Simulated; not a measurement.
Values are calculated unless marked as measured or tabulated.
Species: Am7+. Configuration: [Hg] 5f3 6p5 (the NIST ground configuration).

Code: a radial shooting solver on a logarithmic mesh with Libxc functionals. Model: scalar-relativistic Kohn-Sham, PBE, spin-polarised, spherical densities, point nucleus; open shells are filled with parallel spins first (spin-orbit coupling, left out, can overturn this in heavy ions).

Energy parts (hartree):
| part | energy |
|---|---|
| total | -30379.5375 |
| kinetic | 36312.1234 |
| electron-nucleus | -77121.8445 |
| Hartree | 10926.9705 |
| exchange-correlation | -496.7870 |

Orbitals (lengths in bohr, moments of r in powers of bohr; r(90%) holds 90 % of the orbital's charge):
| orbital | occ. | eigenvalue (hartree) | r(90%) | <r^2> |
|---|---|---|---|---|
| 1s up | 1 | -4621.651 | 0.0241 | 0.0002381 |
| 1s down | 1 | -4621.649 | 0.0241 | 0.0002381 |
| 2s up | 1 | -877.8352 | 0.0853 | 0.003543 |
| 2s down | 1 | -877.8337 | 0.0853 | 0.003543 |
| 2p up | 3 | -720.6200 | 0.0840 | 0.003231 |
| 2p down | 3 | -720.6179 | 0.0840 | 0.003231 |
| 3s up | 1 | -226.7023 | 0.207 | 0.02271 |
| 3s down | 1 | -226.6852 | 0.207 | 0.02271 |
| 3p up | 3 | -183.4361 | 0.218 | 0.02471 |
| 3p down | 3 | -183.4181 | 0.218 | 0.02471 |
| 3d up | 5 | -147.9526 | 0.206 | 0.02063 |
| 3d down | 5 | -147.9382 | 0.206 | 0.02063 |
| 4s up | 1 | -61.57675 | 0.434 | 0.1041 |
| 4s down | 1 | -61.56457 | 0.434 | 0.1041 |
| 4p up | 3 | -47.47004 | 0.474 | 0.1227 |
| 4p down | 3 | -47.45953 | 0.474 | 0.1227 |
| 4d up | 5 | -33.98412 | 0.503 | 0.1333 |
| 4d down | 5 | -33.97245 | 0.503 | 0.1332 |
| 4f up | 7 | -19.93229 | 0.515 | 0.1298 |
| 4f down | 7 | -19.91477 | 0.514 | 0.1297 |
| 5s up | 1 | -16.68443 | 0.879 | 0.4355 |
| 5s down | 1 | -16.62826 | 0.878 | 0.4342 |
| 5p up | 3 | -12.23805 | 0.997 | 0.5540 |
| 5p down | 3 | -12.16672 | 0.995 | 0.5518 |
| 5d up | 5 | -7.72169 | 1.17 | 0.7446 |
| 5d down | 5 | -7.63507 | 1.17 | 0.7409 |
| 6s up | 1 | -5.16543 | 1.81 | 1.854 |
| 6s down | 1 | -5.06184 | 1.82 | 1.866 |
| 6p up | 3 | -3.91801 | 2.12 | 2.534 |
| 6p down | 2 | -3.82794 | 2.14 | 2.572 |
| 5f up | 3 | -3.50682 | 1.64 | 1.352 |
| 5f down | 0 | -3.40663 | 1.64 | 1.359 |

The highest occupied level is 5f up at -95.425 eV. Spin moment in Bohr magnetons: 4.

Timing: the calculation behind this needed 0.36 s on one thread (processor not recorded).
